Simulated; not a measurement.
The radium ion Ra65+, configuration [Ar] 3d5.

Method: Dirac Kohn-Sham, relativistic LDA (MacDonald-Vosko exchange, VWN5 correlation), spin-unpolarised, spherical densities, finite nucleus; open shells fill j = l - 1/2 first; Fermi nuclear charge, rms radius 5.7211 fm; computed with a radial shooting solver on a logarithmic mesh with Libxc functionals.

Energy parts (eV):
part                       energy
total                  -561665.99
kinetic                 687934.97
electron-nucleus      -1315167.27
Hartree                  70920.40
exchange-correlation     -5354.10

Orbitals (lengths in bohr, moments of r in powers of bohr):
orbital  occ.  eigenvalue (eV)  <1/r>
1s1/2       2        -107859.6  112.8
2s1/2       2        -23585.00  28.41
2p1/2       2        -22940.02  28.34
2p3/2       4        -19880.82  21.69
3s1/2       2        -8893.025  10.88
3p1/2       2        -8626.485  10.79
3p3/2       4        -7854.964  9.013
3d3/2       4        -7465.545  8.886
3d5/2       1        -7297.478  8.509
4s1/2       0        -4573.704  5.510
4p1/2       0        -4457.483  5.452
4p3/2       0        -4167.939  4.788

The highest occupied level is 3d5/2 at -7297.5 eV. Summed over all electrons, <r^2> = 0.3524 bohr^2, which gives a Langevin (diamagnetic) susceptibility term of -0.279 x 10^-6 cm^3/mol. For comparison, the ionisation energy in NIST's Atomic Spectra Database is 7380 eV (theoretical). In exact Kohn-Sham theory the highest level is minus the ionisation energy, but local and semilocal functionals leave it too shallow, through self-interaction and a potential that decays too fast; potentials with the right tail come closer. The electron density at the nucleus is 4.329e+06 e/bohr^3. The density falls to 0.001 e/bohr^3 at r = 0.51 bohr.

Beside tabulated values, note that spin-unpolarised runs miss the spin-polarisation part of the exchange energy of open shells.

Time and hardware: the calculation behind this took 0.1 s on one thread (processor not recorded).
